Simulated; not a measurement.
Reaction (formal exchange of groups at a B–C bond): `C/C=C\BCl` + `[CH3][Zn][F]` → `[F][Zn][CH2]BCl` + `C=CC`

Computed with an electronic-structure code on PBE0-D4/def2-TZVP structures; ΔE is electronic, products minus reactants. CBS: MP2 limit from def2 TZ/QZ plus the TZ coupled-cluster correction, frozen cores. Scalar relativity is left out up to krypton. One conformer a species, not always the lowest.

```json
{"species": "`C/C=C\\BCl`", "HF/def2-TZVPP energy (Eh)": "-601.37216"}
{"species": "`[CH3][Zn][F]`", "HF/def2-TZVPP energy (Eh)": "-1916.94305"}
{"species": "`[F][Zn][CH2]BCl`", "HF/def2-TZVPP energy (Eh)": "-2401.19993"}
{"species": "`C=CC`", "HF/def2-TZVPP energy (Eh)": "-117.11985"}
```

**Question.** Work out ΔE.

**Answer.** ΔE = (-2401.19993) + (-117.11985) − (-601.37216) − (-1916.94305) = -0.00457 Eh = -0.12 eV. CCSD(T)/CBS gives -0.12 eV.

Largest T1 diagnostic among the species: 0.016.

From PBE to PBE0 (25 % exact exchange), in def2-TZVPP and without D4, ΔE moves by −0.04 eV.

Wall times of runs on species here: CCSD(T)/def2-TZVPP single point (2 runs), 11 s to 2.2 min each. They ran on 2 to 4 threads of Arm Neoverse V1 (where recorded). Some shared hosts; development build.
